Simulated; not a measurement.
Total energies of Ni(dadMe)Me2 (C6H14N2Ni) from the program at PBE0-D4/def2-TZVP, gas phase (1 Eh = 27.2114 eV = 2625.5 kJ/mol). The reference geometry is relaxed at PBE-D4/def2-SVP.

```xyz
23

Ni    0.4540   -0.1206    0.3619
N    -0.8838    1.2683    0.0992
C    -1.1689    2.3816    0.9802
C    -1.7036    1.0361   -0.9039
C    -1.3794   -0.1162   -1.6993
N    -0.3891   -0.8492   -1.2402
C     0.0579   -1.9850   -2.0186
H    -1.3010    2.0100    2.0168
H    -2.0776    2.9451    0.6772
H    -0.3025    3.0734    1.0072
H    -2.5839    1.6727   -1.1143
H    -1.9161   -0.3592   -2.6358
H    -0.5781   -2.1673   -2.9114
H     1.1032   -1.8147   -2.3508
H     0.0779   -2.8959   -1.3875
C     1.4643   -1.7039    0.7623
H     0.7702   -2.5686    0.6659
H     1.9401   -1.7481    1.7614
H     2.2695   -1.8111    0.0003
C     1.4059    0.7844    1.7634
H     1.4704    1.8619    1.4941
H     2.4324    0.4138    1.9552
H     0.8380    0.6926    2.7167
```

```tsv
state	geometry	energy (Eh)
charge 0 singlet	reference	-1854.34674
charge 1 doublet	reference	-1854.11463
charge 1 doublet	relaxed at PBE-D4/def2-SVP	-1854.12492
charge -1 doublet	reference	-1854.39175
charge -1 doublet	relaxed at PBE-D4/def2-SVP	-1854.39316
charge 0 triplet	relaxed at PBE-D4/def2-SVP	-1854.34112
free Ni atom (triplet)	–	-1508.03960
free N atom (quartet)	–	-54.54382
free C atom (triplet)	–	-37.80537
free H atom (doublet)	–	-0.50104
```

Task: Work out the vertical ionisation energy to the doublet.

Result: E(charge 1 doublet) − E(charge 0 singlet) = -1854.11463 − (-1854.34674) = 0.23211 Eh = 6.32 eV. For comparison, −ε of the highest occupied level is 5.71 eV at this level, 0.61 eV less.

Task: Work out the vertical electron affinity, to the doublet.

Result: E(charge 0 singlet) − E(charge -1 doublet) = -1854.34674 − (-1854.39175) = 0.04501 Eh = 1.22 eV. The basis lacks diffuse functions, which makes affinities too small.

Task: Give the fundamental gap IE − EA, the Mulliken electronegativity (IE + EA)/2 and the hardness (IE − EA)/2.

Result: From the values in Eh: IE − EA = 0.23211 − 0.04501 = 0.18710 Eh = 5.09 eV; (IE + EA)/2 = 3.77 eV; (IE − EA)/2 = 2.55 eV. The HOMO–LUMO gap of the same run is 3.02 eV, 2.07 eV smaller than the fundamental gap.

Task: How much does the charge 1 doublet relax, and what is the adiabatic ionisation energy?

Result: Relaxation: -1854.11463 − (-1854.12492) = 0.01029 Eh = 0.28 eV. Adiabatic ionisation energy: 0.22182 Eh = 6.04 eV, without zero-point energy. 

Task: How much does the charge -1 doublet relax, and what is the adiabatic electron affinity?

Result: Relaxation: -1854.39175 − (-1854.39316) = 0.00141 Eh = 0.04 eV. Adiabatic electron affinity: 0.04642 Eh = 1.26 eV, without zero-point energy. 

Task: Which of the charge 0 states is lowest, and how far above it are the others?

Result: The singlet. triplet: -1854.34112 − (-1854.34674) = 0.00562 Eh = 14.8 kJ/mol.

Task: What is the binding energy per atom against free atoms?

Result: Atoms: 1 × (-1508.03960) + 2 × (-54.54382) + 6 × (-37.80537) + 14 × (-0.50104) = -1850.97402 Eh. Binding: -1850.97402 − (-1854.34674) = 3.37272 Eh = 91.78 eV, or 3.99 eV for each of 23 atoms (no zero-point energy, no counterpoise term).

The restricted singlet is unstable towards broken spin symmetry in Hartree–Fock (as tested in another run); at PBE0-D4/def2-TZVP this wasn't settled. At PBE0-D4/def2-TZVP the highest occupied level of the charge -1 doublet lies above zero (up to 0.34 eV). By energy differences its removal costs 1.22 eV (vertical, to the charge 0 singlet, at PBE0-D4/def2-TZVP); self-interaction error and the lack of diffuse functions both raise the level.

Time and hardware: 6 timed runs behind this (PBE0-D4/def2-TZVP single point; inputs of 23 atoms) took 11 to 77 s of wall time each (median 44 s), on 4 threads of Intel Xeon 6975P-C. Launch command: `dft run in.yaml --threads 4 --pin off --events-out ev --progress --plain --max-ram 9574MiB`. The hosts were shared, and the program was a development build.
